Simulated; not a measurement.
## Ligand exchange: BH(CH3)I + C2H6O → BH(CH3)(OH) + C2H5I

Species: BH(CH3)I, singlet; C2H6O (ethanol) `CCO`, singlet; BH(CH3)(OH), singlet; C2H5I (iodoethane) `CCI`, singlet. The partners trade I for OH: B–I and C–OH bonds give way to B–OH and C–I.

Shapes, held fixed at every level: PBE0-D4/def2-TZVP. Flexible molecules stand in one conformer, not always the lowest. Programs: an electronic-structure code. The zero-point and thermal change to 298 K, harmonic and unscaled (PBE0-D4/def2-TZVP), is +0.9 kJ/mol.

(1) Estimate ΔH(298 K) of this reaction.

## Answers

(1) The highest level, CCSD(T)/def2-TZVPP, gives ΔH(298 K) = -110.9 kJ/mol; the levels span -113.5 to -103.8. The column of differences is taken from that level and isn't an error. No measured value is set beside it here. For atoms past krypton def2 sets carry core potentials with scalar relativity. Correlated rows may include outer-core shells of I, which these sets cover unevenly. Core time is wall time times threads, on shared x86 and Arm servers, and rough.

```json
{"level": "HF/def2-SVP", "kind": "Hartree–Fock", "ΔH(298 K) (kJ/mol)": "-103.8", "less CCSD(T)/def2-TZVPP": "+7.1", "core time (sum over the molecules)": "–"}
{"level": "r2SCAN0-D4/def2-TZVPP", "kind": "global hybrid", "ΔH(298 K) (kJ/mol)": "-107.6", "less CCSD(T)/def2-TZVPP": "+3.3", "core time (sum over the molecules)": "26 s"}
{"level": "wB97M-V/def2-TZVPP", "kind": "range-separated hybrid", "ΔH(298 K) (kJ/mol)": "-112.1", "less CCSD(T)/def2-TZVPP": "-1.2", "core time (sum over the molecules)": "58 s"}
{"level": "wB97X-V/def2-TZVPP", "kind": "range-separated hybrid", "ΔH(298 K) (kJ/mol)": "-107.7", "less CCSD(T)/def2-TZVPP": "+3.2", "core time (sum over the molecules)": "42 s"}
{"level": "B2PLYP/def2-TZVPP", "kind": "double hybrid", "ΔH(298 K) (kJ/mol)": "-113.5", "less CCSD(T)/def2-TZVPP": "-2.6", "core time (sum over the molecules)": "29 s"}
{"level": "CCSD/def2-TZVPP", "kind": "coupled cluster or CI", "ΔH(298 K) (kJ/mol)": "-110.3", "less CCSD(T)/def2-TZVPP": "+0.6", "core time (sum over the molecules)": "–"}
{"level": "CCSD(T)/def2-TZVPP", "kind": "coupled cluster or CI", "ΔH(298 K) (kJ/mol)": "-110.9", "less CCSD(T)/def2-TZVPP": "0.0", "core time (sum over the molecules)": "5.3 min"}
```

Run times: 28 timed runs behind this (inputs of 7 to 9 atoms) took 1.9 to 63 s of wall time each (median 4.2 s), on 2 to 4 threads of Arm Neoverse V2 (where recorded). For example: CCSD(T)/def2-SVP single point (4 runs), 1.9 to 2.1 s each; r2SCAN0-D4/def2-TZVPP single point (4 runs), 1.9 to 3.4 s each; wB97X-V/def2-TZVPP single point (4 runs), 3.2 to 5.5 s each; wB97M-V/def2-TZVPP single point (4 runs), 4.3 to 7 s each; CCSD(T)/def2-TZVPP single point (4 runs), 17 to 41 s each; PBE0-D4/def2-TZVP vibrational analysis (4 runs), 39 to 63 s each. This isn't a like-for-like benchmark. Some hosts were shared, so the times are rough. The program was a development build.
